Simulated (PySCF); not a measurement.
# AtSe and its ions

UHF-CCSD; PySCF, scalar-relativistic core potentials, basis sets At def2-SVP with ECP60, Se def2-SVP. Neutral (UHF): doublet (π ↑), Re = 2.615 Å, ωe = 223 cm⁻¹, De = 1.40 eV.

AtSe⁺ (UHF): triplet (π ↑↑), Re = 2.512 Å, ωe = 256 cm⁻¹. The energies at the minima are -2661.22589 hartree for AtSe and -2660.92368 for AtSe⁺.

Task: Work out the adiabatic ionisation energy, without and with harmonic zero-point energies (1 hartree = 27.2114 eV, 1 eV = 8065.5 cm⁻¹), and the change of the bond length.

Result: At UHF-CCSD: 0.30221 hartree = 8.224 eV between the minima; the zero-point term (256.0 − 223.0)/2 cm⁻¹ = +0.002 eV makes it 8.226 eV. Re changes by -10.3 pm against the neutral. The electron leaves a π orbital, and the shorter bond of the ion fits an antibonding orbital, or a change in how ionic the bond is.

Correlated steps freeze 13 core orbitals. Correlated levels converge slowly with the basis: in double zeta they bind strong bonds too weakly, by up to about 1 eV, and carry superposition errors of some tenths. Spin–orbit coupling is left out, which matters for elements this heavy, above all for dissociation energies. States were picked by a PBE0 search and need not be the measured ground states.
